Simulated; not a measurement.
Harmonic frequencies (cm⁻¹) at PBE0-D4/def2-TZVP from the program: 169, 189, 565, 632, 808, 984, 1110, 1114, 1251, 1347, 1412, 1443, 2609, 3010, 3043.

Each molecule was computed in one conformer, which needn't be the lowest.

(1) Which molecule is it?
A. `BC(F)F`
B. `CB(F)F`
C. `FBCF`
D. `F[Si@H]1[O][Sn@H]1[Cl]`

Results:

(1) C.

Wall times of runs on species here: PBE0-D4/def2-TZVP vibrational analysis (4 runs), 33 s to 2.4 min each. They ran on 2 to 4 threads of Arm Neoverse V1 (where recorded). Some shared hosts; development build.
